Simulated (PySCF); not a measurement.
CH₈GaP, neutral, multiplicity 1. Atoms are numbered in the order given.

```xyz
11

Ga    -0.4789    -0.6328     0.0000
H     -1.2921    -0.5680     1.3494
H     -1.2921    -0.5680    -1.3494
C      1.3098    -1.4915     0.0000
H      1.1755    -2.5867     0.0000
H      1.9000    -1.2377    -0.8950
H      1.9000    -1.2377     0.8950
P      0.2233     1.8190     0.0000
H      1.0105     2.3242     1.0691
H      1.0105     2.3242    -1.0691
H     -0.7729     2.8306     0.0000
```
Charge 0, spin multiplicity 1.

The structure is a stationary point at r2SCAN-D4/def2-SVP. The structure was generated by enumeration; whether it is a known compound was not checked.

Computed with PBE/def2-TZVP (PySCF).

Isolated molecule, no solvent.

Computed frontier levels, gap, dipole moment and polarisability:
- highest occupied level: -6.24 eV
- lowest empty level: -1.04 eV
- orbital gap: 5.20 eV
- dipole moment: 3.54 D
- quadrupole, principal values (traceless, Buckingham form, about the centre of nuclear charge): -4.66, -3.69, 8.34 D·Å
- mean static polarisability: 76.6 bohr³ (11.36 Å³)
- polarisability, principal values: 66.0, 73.9, 90.0 bohr³
